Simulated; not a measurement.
The numbers below are computed, except where a source is named.
The thallium ion Tl2+, configuration [Xe] 4f14 5d9.75 6s1 7s0.25 (fractional occupations, a model configuration). Level of theory: Dirac Kohn-Sham, B86b exchange with PBE correlation, spin-unpolarised, spherical densities, finite nucleus; open shells fill j = l - 1/2 first; Fermi nuclear charge, rms radius 5.4759 fm (a radial shooting solver on a logarithmic mesh with Libxc functionals).

X-ray form factor f0, the Fourier transform of the density (f0(0) = 79):

| sin(theta)/lambda (1/angstrom) | f0 (electrons) |
|---|---|
| 0.05 | 78.112 |
| 0.1 | 75.798 |
| 0.15 | 72.588 |
| 0.2 | 68.852 |
| 0.25 | 64.925 |
| 0.3 | 61.068 |
| 0.4 | 54.086 |
| 0.5 | 48.253 |
| 0.6 | 43.410 |
| 0.8 | 35.726 |
| 1 | 29.678 |
| 1.25 | 23.808 |
| 1.5 | 19.681 |
| 2 | 15.141 |

Cost: the run behind this needed 0.18 s of wall time on one thread (processor not recorded).
